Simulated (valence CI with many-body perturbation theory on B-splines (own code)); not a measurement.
Hs XXVII: calculated level list

Calculated by configuration interaction combined with many-body perturbation theory (CI+MBPT): four valence electrons over a frozen Dirac-Fock core [Xe] 4f14 5d10, radial functions for each j: 7 s, 7 p, 7 d, 7 f, 4 g, 2 h, with the one-electron correlation potential Σ1 (screened to all orders), the two-electron term Σ2, the three-electron term Σ3, Breit, model QED; selected single and double excitations, second order for the rest, scaled by the run's own slope (own B-spline code, finite nucleus).

No measured spectrum was set against this ion. As an estimate, large intervals hold to a few tenths of a per cent, small ones and those within an open d or f shell to about a per cent. The start configuration was taken from a lighter ion of the sequence.

Levels 46 to 90 of 193, with energies above the lowest level, (5f5/2^3 6s) J=4. "Leading %" is the weight of the configuration and term that name the level; weights of strongly mixed levels are sums over their largest components and can fall short. In the jj column 3d3/2^4 stands for four electrons in 3d with j = 3/2. Lifetimes count E1, E2, E3, M1 and M2 decay at the calculated energies, and are blank where another channel may lead or the interval is too uncertain; long ones can be off by a factor of two.

| No. | Configuration | Term | J | E (cm⁻¹) | Leading % | Leading jj | Lifetime |
| --- | --- | --- | --- | --- | --- | --- | --- |
| 46 | 5f⁴ | ³P | 0 | 96898 | 46 | 5f5/2^4 (80 %) | 42.8 μs |
| 47 | 5f⁴ | ³M | 8 | 96935 | 30 | 5f5/2^3 5f7/2 (95 %) | 3.83 ms |
| 48 | 5f³6s | ³G° | 3 | 97715 | 49 | 5f5/2^2 5f7/2 6s (97 %) | 54.2 μs |
| 49 | 5f²6s² | ³P | 1 | 98977 | 91 | 5f5/2 5f7/2 6s^2 (91 %) | 23.0 μs |
| 50 | 5f⁴ | ³P | 2 | 102360 | 29 | 5f5/2^3 5f7/2 (81 %) | 123 μs |
| 51 | 5f³6s | ³D° | 1 | 102370 | 61 | 5f5/2^2 5f7/2 6s (90 %) | 5.31 μs |
| 52 | 5f³6s | ³I° | 5 | 102490 | 36 | 5f5/2^2 5f7/2 6s (81 %) | 46.8 μs |
| 53 | 5f³6s | ¹D° | 2 | 103090 | 32 | 5f5/2^2 5f7/2 6s (79 %) | 33.5 μs |
| 54 | 5f³6s | ⁵I° | 7 | 107570 | 40 | 5f5/2 5f7/2^2 6s (74 %) | 236 μs |
| 55 | 5f³6s | ³H° | 4 | 108070 | 44 | 5f5/2^2 5f7/2 6s (87 %) | 16.4 μs |
| 56 | 5f⁴ | ³G | 5 | 108730 | 27 | 5f5/2^3 5f7/2 (88 %) | 36.0 μs |
| 57 | 5f³6s | ³I° | 6 | 113570 | 42 | 5f5/2 5f7/2^2 6s (89 %) | 193 μs |
| 58 | 5f⁴ | ⁵F | 4 | 117620 | 25 | 5f5/2^3 5f7/2 (77 %) | 33.7 μs |
| 59 | 5f³6s | ³H° | 5 | 117870 | 42 | 5f5/2 5f7/2^2 6s (92 %) | 55.3 μs |
| 60 | 5f³6s | ⁵F° | 4 | 119670 | 35 | 5f5/2 5f7/2^2 6s (86 %) | 41.4 μs |
| 61 | 5f³6s | ⁵I° | 8 | 120210 | 48 | 5f5/2 5f7/2^2 6s (64 %) | 256 μs |
| 62 | 5f⁴ | ⁵I | 6 | 122020 | 33 | 5f5/2^2 5f7/2^2 (61 %) | 99.5 μs |
| 63 | 5f²6s² | ³F | 4 | 123820 | 54 | 5f7/2^2 6s^2 (93 %) | 52.4 μs |
| 64 | 5f³6s | ³H° | 6 | 124970 | 49 | 5f5/2 5f7/2^2 6s (92 %) | 99.9 μs |
| 65 | 5f³6s | ³D° | 2 | 125710 | 33 | 5f5/2 5f7/2^2 6s (86 %) | 40.7 μs |
| 66 | 5f²6s² | ³H | 6 | 125790 | 34 | 5f7/2^2 6s^2 (57 %) | 39.7 μs |
| 67 | 5f³6s | ⁵D° | 4 | 126430 | 56 | 5f5/2 5f7/2^2 6s (59 %) | 56.8 μs |
| 68 | 5f³6s | ³D° | 3 | 126500 | 31 | 5f5/2 5f7/2^2 6s (94 %) | 13.4 μs |
| 69 | 5f⁴ | ⁵D | 1 | 128540 | 66 | 5f5/2^3 5f7/2 (86 %) | 15.5 μs |
| 70 | 5f³6s | ³G° | 4 | 130570 | 35 | 5f5/2 5f7/2^2 6s (83 %) | 13.8 μs |
| 71 | 5f⁴ | ⁵I | 7 | 131190 | 53 | 5f5/2^2 5f7/2^2 (84 %) | 168 μs |
| 72 | 5f³6s | ¹H° | 5 | 131270 | 35 | 5f5/2 5f7/2^2 6s (90 %) | 30.9 μs |
| 73 | 5f⁴ | ⁵G | 4 | 131330 | 28 | 5f5/2^3 5f7/2 (67 %) | 14.8 μs |
| 74 | 5f³6s | ³I° | 7 | 132300 | 48 | 5f5/2 5f7/2^2 6s (93 %) | 140 μs |
| 75 | 5f³6s | ³S° | 1 | 133130 | 36 | 5f5/2 5f7/2^2 6s (96 %) | 14.8 μs |
| 76 | 5f³6s | ³P° | 0 | 136210 | 68 | 5f5/2 5f7/2^2 6s (99 %) | 25.9 μs |
| 77 | 5f⁴ | ³M | 8 | 136330 | 39 | 5f5/2^2 5f7/2^2 (88 %) | 126 μs |
| 78 | 5f³6s | ³F° | 3 | 136640 | 42 | 5f5/2 5f7/2^2 6s (92 %) | 22.3 μs |
| 79 | 5f³6s | ¹H° | 5 | 137180 | 34 | 5f5/2 5f7/2^2 6s (75 %) | 15.0 μs |
| 80 | 5f³6s | ³I° | 6 | 137660 | 35 | 5f5/2 5f7/2^2 6s (91 %) | 16.6 μs |
| 81 | 5f⁴ | ³H | 4 | 138350 | 30 | 5f5/2^2 5f7/2^2 (91 %) | 17.0 μs |
| 82 | 5f⁴ | ⁵G | 5 | 138380 | 36 | 5f5/2^3 5f7/2 (48 %) | 14.1 μs |
| 83 | 5f⁴ | ³H | 6 | 138470 | 34 | 5f5/2^3 5f7/2 (79 %) | 8.06 μs |
| 84 | 5f⁴ | ⁵F | 2 | 138510 | 23 | 5f5/2^2 5f7/2^2 (66 %) | 7.66 μs |
| 85 | 5f⁴ | ⁵G | 3 | 140250 | 23 | 5f5/2^2 5f7/2^2 (57 %) | 7.36 μs |
| 86 | 5f⁴ | ³I | 5 | 141410 | 27 | 5f5/2^2 5f7/2^2 (79 %) | 21.6 μs |
| 87 | 5f⁴ | ⁵F | 2 | 141770 | 29 | 5f5/2^2 5f7/2^2 (79 %) | 10.1 μs |
| 88 | 5f⁴ | ³G | 3 | 142340 | 39 | 5f5/2^2 5f7/2^2 (80 %) | 5.96 μs |
| 89 | 5f³6s | ¹D° | 2 | 142650 | 41 | 5f5/2 5f7/2^2 6s (92 %) | 6.97 μs |
| 90 | 5f³6s | ³G° | 4 | 143820 | 35 | 5f5/2 5f7/2^2 6s (92 %) | 14.1 μs |

Where two levels of one J and parity lie close, their mixing, g and order are uncertain.

Run time: the calculation behind this needed 4.9 min of wall time on one thread of Intel Xeon at 2.3 GHz. The host was shared, so the time is rough.
